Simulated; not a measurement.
Species: C$_{2}$H$_{6}$, net charge 1, doublet state. It need not be the lowest isomer of its formula. 
Structure (B3LYP-D3(BJ)/def2-TZVP minimum search):
```
C
H 1 1.0852
H 1 1.0852 2 118.33
H 1 1.0852 2 118.33 3 -154.61
C 1 1.9838 2 97.47 4 -102.70
H 5 1.0852 1 97.47 2 180.00
H 5 1.0852 6 118.33 1 102.70
H 5 1.0852 6 118.33 7 154.61
```
Charge +1, spin multiplicity 2.

Basis-set convergence of Hartree-Fock and CCSD(T) correlation energies (hartree) with the program. Valence correlation only, unless marked. Open shells are spin-unrestricted. Spin-orbit coupling is left out. No relativistic terms.

```tsv
basis	functions	E(HF)	E(corr, CCSD(T))
def2-SVP	58	-78.79201	-0.30312
def2-TZVPP	146	?	?
```

Fill in the missing entries.


- def2-TZVPP, E(HF): -78.88720
- def2-TZVPP, E(corr, CCSD(T)): -0.36108
